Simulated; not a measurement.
B(H)3(PH3) cation (BH6P), SMILES B.P (of its parts, which are bonded in the computed structure), charge +1, multiplicity 2. Atoms are numbered in the order given.

```xyz
8

B     -1.2787     0.1083     0.0000
H     -1.6895     0.3382     1.1152
H     -2.1729    -0.7846     0.0000
H     -1.6895     0.3382    -1.1152
P      0.6425    -0.0059     0.0000
H      1.1801    -0.6487     1.1222
H      1.1801    -0.6487    -1.1222
H      1.2025     1.2781     0.0000
```
Charge +1, spin multiplicity 2.

Geometry optimised at B3LYP-D3(BJ)/def2-TZVP. The multiplicity is an assumed one; other spin states were not compared. The isomer is the one that the SMILES or the coordinates give; other isomers of the formula were not compared.

Two levels are set side by side: PBE-D3(BJ)/def2-TZVP and B3LYP-D3(BJ)/def2-TZVP. Each level has its own optimised geometry; the coordinates shown are those of the second. Differences are taken from unrounded values.

```csv
quantity,B3LYP-D3(BJ)
mean bond length (Å),1.402
bond B1–P5 (Å),1.925
bond B1–H2 (Å),1.211
bond B1–H3 (Å),1.264
bond B1–H4 (Å),1.211
bond P5–H6 (Å),1.401
bond P5–H7 (Å),1.401
bond P5–H8 (Å),1.401
```

Question: What does PBE-D3(BJ) give, and how far is it from B3LYP-D3(BJ)? (Estimate from the structure and the level; the computed values follow.)

Answer: 
```
quantity              PBE-D3(BJ)  PBE-D3(BJ) minus B3LYP-D3(BJ)
--------------------  ----------  -----------------------------
mean bond length (Å)       1.409                          0.008
bond B1–P5 (Å)             1.918                         -0.007
bond B1–H2 (Å)             1.222                          0.011
bond B1–H3 (Å)             1.261                         -0.002
bond B1–H4 (Å)             1.222                          0.011
bond P5–H6 (Å)             1.414                          0.013
bond P5–H7 (Å)             1.414                          0.013
bond P5–H8 (Å)             1.414                          0.013
```

Exact exchange shortens and stiffens bonds; PBE has none. Differences between two approximate levels are no errors against the true value.
